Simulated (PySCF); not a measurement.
Al2(mu-Br)2(F)4 (Al2Br2F4), SMILES [F][Al]([F])[Br].[F][Al]([F])[Br] (of the two monomers; the molecule is their bridged dimer), neutral, multiplicity 1. Atoms are numbered in the order given.

```xyz
8

Al     0.0000     0.0000    -1.6444
Al     0.0000     0.0000     1.6444
Br     0.0000     1.7874     0.0000
F     -1.4446     0.0000    -2.4494
F      1.4446     0.0000    -2.4494
Br     0.0000    -1.7874     0.0000
F     -1.4446     0.0000     2.4494
F      1.4446     0.0000     2.4494
```

Geometry: B3LYP-D3(BJ)/def2-SVP. The isomer is the one that the SMILES or the coordinates give; other isomers of the formula were not compared.

Method: B3LYP/def2-TZVP (PySCF).

Symmetry labels are those of the subgroup D2h that the program uses (full group D2h).

Computed valence orbital energies around the gap with their symmetry:
```tsv
orbital	symmetry	energy (eV)
HOMO−7	Ag	-11.63
HOMO−6	B3u	-11.60
HOMO−5	B2g	-11.46
HOMO−4	B1u	-11.19
HOMO−3	B3g	-10.75
HOMO−2	B2u	-10.39
HOMO−1	B3u	-10.11
HOMO	B1g	-9.83
LUMO	Ag	-1.54
LUMO+1	B1u	-1.21
LUMO+2	B2u	-0.06
LUMO+3	Ag	0.01
```
